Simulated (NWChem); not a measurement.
```
                  SMILES   formula       geometry optimised at
-  ---------------------  --------  --------------------------
A                  B(C)I     CH4BI               PBE0/def2-SVP
B     [C-](->[AgH])#[O+]     CHAgO               PBE0/def2-SVP
C  [Cl][Ge@H]([NH2])[OH]  GeNH4OCl               PBE0/def2-SVP
D         O[SiH2][SiH2]F   Si2H5OF  B3LYP/6-31G* (spherical d)
```

Task: Rank by vertical ionisation energy (ΔSCF), lowest first, as NWChem gives it at PBE/def2-SVPD; def2 core potentials past Kr. Flexible species stand in one conformer each, which need not be the lowest.

Result: B (9.14 eV), A (9.48 eV), D (9.73 eV), C (9.99 eV)
